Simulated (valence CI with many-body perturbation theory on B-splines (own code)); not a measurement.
Sg73+: electric-dipole lines

Calculated by relativistic CI+MBPT: five valence electrons over a frozen Dirac-Fock core [Ar] 3d10, radial functions for each j: 9 s, 9 p, 8 d, 6 f, 3 g, 1 h, with the one-electron correlation potential Σ1 (screened to all orders), the two-electron term Σ2, the three-electron term Σ3, Breit, model QED; selected single and double excitations, second order for the rest (own B-spline code, finite nucleus).

No measured spectrum was set against this ion. As an estimate, large intervals hold to a few tenths of a per cent, small ones and those within an open d or f shell to about a per cent. Among the levels kept, up to 560 cm⁻¹ of a level comes from second order outside the variational space, and about a tenth of that is noise between levels of different J, which matters for small intervals.

Lines 51 to 100 of 229 in falling wavelength, among levels below 104.24 Ry, chosen from the strongest by gf and those to the six lowest levels. Wavelengths and rates use the calculated energies. Electric multipoles are in the length gauge, E1 and E2 with the static RPA response of the core. Weak lines are less certain than strong ones. Lines between different terms over intervals too small for the method are left out, as are lines whose strength nearly cancels. Where a level lies close to another of its J and parity, the split of strength between their lines is uncertain. The highest levels of a list are the least certain.

Levels are named by their leading jj configuration (3d3/2^4 stands for four electrons in 3d with j = 3/2), which in mixed levels can hold well under half, so a name can repeat and another be missing. Letters in brackets count levels of one name in rising energy.

```
λ vac (nm)                               Upper                               Lower   A (s⁻¹)  log gf  Branch %
     4.942      (4s^2 4p1/2 4d3/2 4d5/2) J=7/2  (4s^2 4p1/2 4p3/2 4d5/2) J=7/2 [b]  9.01e+09   -1.58       1.0
     4.885      (4s^2 4p1/2 4d3/2 4d5/2) J=5/2  (4s^2 4p1/2 4p3/2 4d5/2) J=7/2 [b]  1.23e+10   -1.58       0.6
     4.880  (4s^2 4p1/2 4p3/2 4d3/2) J=3/2 [a]          (4s^2 4p1/2 4p3/2^2) J=1/2  1.70e+10   -1.62       1.3
     4.879  (4s^2 4p1/2 4p3/2 4d3/2) J=1/2 [a]          (4s^2 4p1/2 4p3/2^2) J=1/2  1.66e+10   -1.93      34.2
     4.798          (4s^2 4p1/2 4p3/2^2) J=3/2          (4s^2 4p1/2^2 4d5/2) J=5/2  6.42e+06   -5.05       0.2
     4.683  (4s^2 4p1/2 4p3/2 4d3/2) J=5/2 [a]          (4s^2 4p1/2 4p3/2^2) J=5/2  3.90e+10   -1.11      77.4
     4.662          (4s^2 4p1/2 4p3/2^2) J=5/2          (4s^2 4p1/2^2 4d5/2) J=5/2  1.73e+08   -3.47       1.0
     4.653  (4s^2 4p1/2 4p3/2 4d3/2) J=3/2 [a]          (4s^2 4p1/2 4p3/2^2) J=5/2  4.12e+10   -1.27       3.2
     4.615  (4s 4p1/2^2 4p3/2 4d3/2) J=3/2 [b]          (4s 4p1/2^2 4p3/2^2) J=3/2  5.72e+10   -1.14       0.8
     4.613      (4s^2 4p1/2 4d3/2 4d5/2) J=7/2  (4s^2 4p1/2 4p3/2 4d5/2) J=5/2 [a]  1.93e+10   -1.31       2.1
     4.587  (4s 4p1/2^2 4p3/2 4d3/2) J=3/2 [b]          (4s 4p1/2^2 4p3/2^2) J=1/2  2.19e+10   -1.56       0.3
     4.570  (4s 4p1/2^2 4p3/2 4d3/2) J=5/2 [a]          (4s 4p1/2^2 4p3/2^2) J=5/2  3.34e+10   -1.20      17.9
     4.555  (4s 4p1/2^2 4p3/2 4d3/2) J=3/2 [a]          (4s 4p1/2^2 4p3/2^2) J=5/2  7.08e+10   -1.05      10.7
     4.554  (4s^2 4p1/2 4p3/2 4d3/2) J=5/2 [a]          (4s^2 4p1/2 4p3/2^2) J=3/2  8.80e+07   -3.78       0.2
     4.544          (4s^2 4p1/2 4d3/2^2) J=1/2  (4s^2 4p1/2 4p3/2 4d3/2) J=1/2 [b]  4.77e+10   -1.53       0.2
     4.527      (4s^2 4p1/2 4p3/2 4d3/2) J=7/2          (4s^2 4p1/2 4p3/2^2) J=5/2  1.16e+10   -1.55      87.4
     4.524  (4s^2 4p1/2 4p3/2 4d3/2) J=3/2 [a]          (4s^2 4p1/2 4p3/2^2) J=3/2  2.34e+10   -1.54       1.8
     4.524  (4s^2 4p1/2 4p3/2 4d3/2) J=1/2 [a]          (4s^2 4p1/2 4p3/2^2) J=3/2  2.82e+10   -1.76      57.9
     4.519      (4s^2 4p1/2 4d3/2 4d5/2) J=7/2      (4s^2 4p1/2 4p3/2 4d5/2) J=9/2  1.88e+10   -1.34       2.1
     4.516          (4s^2 4p1/2^2 4d3/2) J=3/2          (4s^2 4p1/2^2 4p3/2) J=3/2  6.72e+10   -1.08     100.0
     4.470  (4s^2 4p1/2 4p3/2 4f5/2) J=7/2 [a]  (4s^2 4p1/2 4p3/2 4d5/2) J=7/2 [b]  2.04e+10   -1.31       0.6
     4.469  (4s 4p1/2^2 4p3/2 4d3/2) J=1/2 [b]          (4s 4p1/2^2 4p3/2^2) J=3/2  5.31e+10   -1.50       0.4
     4.459      (4s^2 4p1/2 4d3/2 4d5/2) J=9/2      (4s^2 4p1/2 4p3/2 4d5/2) J=9/2  6.79e+10   -0.69      16.2
     4.437          (4s^2 4p1/2 4d3/2^2) J=5/2  (4s^2 4p1/2 4p3/2 4d3/2) J=3/2 [a]  2.85e+10   -1.30       0.3
     4.419      (4s 4p1/2^2 4p3/2 4d3/2) J=7/2          (4s 4p1/2^2 4p3/2^2) J=5/2  1.86e+10   -1.36       9.9
     4.409          (4s^2 4p1/2 4d3/2^2) J=5/2  (4s^2 4p1/2 4p3/2 4d3/2) J=5/2 [a]  3.90e+10   -1.17       0.4
     4.407          (4s^2 4p1/2 4d3/2^2) J=3/2  (4s^2 4p1/2 4p3/2 4d3/2) J=3/2 [b]  2.37e+10   -1.56       0.1
     4.364      (4s^2 4p1/2 4d3/2 4d5/2) J=7/2  (4s^2 4p1/2 4p3/2 4d5/2) J=7/2 [a]  1.30e+10   -1.53       1.4
     4.341          (4s^2 4p1/2 4d3/2^2) J=3/2  (4s^2 4p1/2 4p3/2 4d3/2) J=5/2 [b]  3.58e+10   -1.39       0.1
     4.265  (4s^2 4p1/2 4p3/2 4d3/2) J=3/2 [b]          (4s^2 4p1/2 4p3/2^2) J=1/2  1.16e+10   -1.90       0.0
     4.249  (4s^2 4p1/2 4p3/2 4d3/2) J=1/2 [b]          (4s^2 4p1/2 4p3/2^2) J=1/2  3.11e+09   -2.77       0.0
     4.192          (4s^2 4p1/2^2 4f5/2) J=5/2          (4s^2 4p1/2^2 4d5/2) J=5/2  2.55e+10   -1.39       2.1
     4.149  (4s^2 4p1/2 4p3/2 4d3/2) J=5/2 [b]          (4s^2 4p1/2 4p3/2^2) J=5/2  7.67e+09   -1.93       0.0
     4.090  (4s^2 4p1/2 4p3/2 4d3/2) J=3/2 [b]          (4s^2 4p1/2 4p3/2^2) J=5/2  7.65e+09   -2.12       0.0
     4.047  (4s^2 4p1/2 4p3/2 4d3/2) J=5/2 [b]          (4s^2 4p1/2 4p3/2^2) J=3/2  9.20e+09   -1.87       0.0
     3.991  (4s^2 4p1/2 4p3/2 4d3/2) J=3/2 [b]          (4s^2 4p1/2 4p3/2^2) J=3/2  3.11e+09   -2.53       0.0
     3.977  (4s^2 4p1/2 4p3/2 4d3/2) J=1/2 [b]          (4s^2 4p1/2 4p3/2^2) J=3/2  5.37e+10   -1.59       0.2
     3.974  (4s^2 4p1/2 4p3/2 4f5/2) J=7/2 [b]  (4s^2 4p1/2 4p3/2 4d5/2) J=7/2 [a]  3.17e+10   -1.22       0.2
     3.646          (4s^2 4p1/2^2 4f7/2) J=7/2          (4s^2 4p1/2^2 4d5/2) J=5/2  6.13e+11   -0.01      99.9
     3.150  (4s^2 4p1/2 4p3/2 4d5/2) J=3/2 [a]          (4s^2 4p1/2 4p3/2^2) J=1/2  9.36e+09   -2.25       0.8
     3.148  (4s^2 4p1/2 4p3/2 4d5/2) J=7/2 [a]          (4s^2 4p1/2 4p3/2^2) J=5/2  3.51e+09   -2.38      68.6
     3.120  (4s^2 4p1/2 4p3/2 4d5/2) J=7/2 [b]          (4s^2 4p1/2^2 4f5/2) J=5/2  6.98e+10   -1.09       2.5
     3.118  (4s 4p1/2^2 4p3/2 4d5/2) J=3/2 [a]          (4s 4p1/2^2 4p3/2^2) J=3/2  6.14e+11   -0.45      19.4
     3.106  (4s 4p1/2^2 4p3/2 4d5/2) J=3/2 [a]          (4s 4p1/2^2 4p3/2^2) J=1/2  1.52e+11   -1.05       4.8
     3.094          (4s^2 4p1/2 4p3/2^2) J=3/2          (4s^2 4p1/2^2 4d3/2) J=3/2  1.63e+04   -8.03       0.0
     3.068      (4s^2 4p1/2 4d3/2 4d5/2) J=7/2      (4s^2 4p1/2 4p3/2 4d3/2) J=7/2  3.84e+11   -0.36      41.8
     3.058  (4s^2 4p1/2 4p3/2 4f5/2) J=5/2 [b]  (4s^2 4p1/2 4p3/2 4d3/2) J=3/2 [b]  8.30e+10   -1.16       0.5
     3.057  (4s^2 4p1/2 4p3/2 4f5/2) J=5/2 [a]  (4s^2 4p1/2 4p3/2 4d3/2) J=5/2 [b]  1.02e+11   -1.07       4.4
     3.056  (4s^2 4p1/2 4p3/2 4f5/2) J=7/2 [a]  (4s^2 4p1/2 4p3/2 4d3/2) J=5/2 [b]  2.58e+10   -1.54       0.7
     3.054  (4s^2 4p1/2 4p3/2 4d5/2) J=3/2 [a]          (4s^2 4p1/2 4p3/2^2) J=5/2  1.16e+11   -1.19      10.0
```

Time and hardware: the calculation behind this took 3.1 min of wall time on one thread of Intel Xeon 6975P-C (Granite Rapids). The host was shared, so the time is rough.
